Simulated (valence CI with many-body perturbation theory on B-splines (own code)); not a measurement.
# Which ion has this spectrum?

A relativistic CI+MBPT calculation for an atom or ion with 6 electrons gives these levels (× 10³ cm⁻¹):

```
J  Parity       E     g
0    even    0.00      
1    even   81756  1.43
2    even   81834  1.07
2     odd   86194  1.41
1     odd   87494  1.09
2    even  164552  1.25
0    even  165498      
2     odd  167800  1.50
3     odd  168099  1.23
0     odd  169335      
2     odd  169601  0.99
1     odd  169625  1.27
1     odd  169663  1.21
2    even  174315  1.25
```

The energies are calculated, and their last digits are not significant.

Q: Which is it?
A. Bh101+
B. Ds104+
C. Hs102+
D. Mt103+

A: B. Ds104+, ground level (2s^2 2p1/2^2) J=0.

Time and hardware: the run behind this took 3.1 min of wall time on one thread of Arm Neoverse V1. The host was shared with other jobs.
